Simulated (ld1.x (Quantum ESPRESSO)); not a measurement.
U: excitation energies, all-electron against TM

| Quantity | Value |
| --- | --- |
| Element | U |
| Generator | ld1.x (Quantum ESPRESSO) 7.5 |
| Type | norm-conserving Troullier–Martins (Kleinman–Bylander form) |
| Functional | PBE |
| Relativity | scalar-relativistic |
| Frozen core | [Rn] |
| Valence charge | 6 |
| Reference configuration | 5f3 6d1 7s1.75 7p0.25 |
| Partial waves | 7s (bound): rc 3.25 bohr; 7p (bound): rc 4.15 bohr; 5f (bound): rc 1.15 bohr; 6d (bound): rc 3.70 bohr |
| Local potential | the d channel |
| Core correction | a·sin(br)/r model core inside 0.60 bohr |

Energies are relative to the spin-unpolarised reference configuration 5f3 6d1 7s1.75 7p0.25; without spin polarisation the order of configurations can differ from experiment.

Give the all-electron excitation energy and the error of the potential for: 5f3 6d1 7s2 7p0; 5f3 6d1 7s1 7p0; 5f3 6d1 7s0 7p0; 5f4 6d1 7s0 7p0; 5f2 6d0 7s0 7p0; 5f3 6d1 7s1 7p1; 5f3 6d0 7s2 7p1.

```tsv
valence configuration	charge	ΔE all-electron (eV)	error AE − PS (meV)
5f3 6d1 7s2 7p0	0	-0.777	-0.3
5f3 6d1 7s1 7p0	+1	5.929	-11
5f3 6d1 7s0 7p0	+2	17.977	-59
5f4 6d1 7s0 7p0	+1	7.195	-583
5f2 6d0 7s0 7p0	+4	68.795	-1783
5f3 6d1 7s1 7p1	0	2.410	-4.3
5f3 6d0 7s2 7p1	0	0.817	-19
```

Note: ghost state, extra bound levels that the all-electron valence spectrum of the same l lacks: s at -10.5 eV. A true bound ghost makes a file unfit for plane-wave use.

The run behind this took 1.9 s on one thread (processor not recorded).
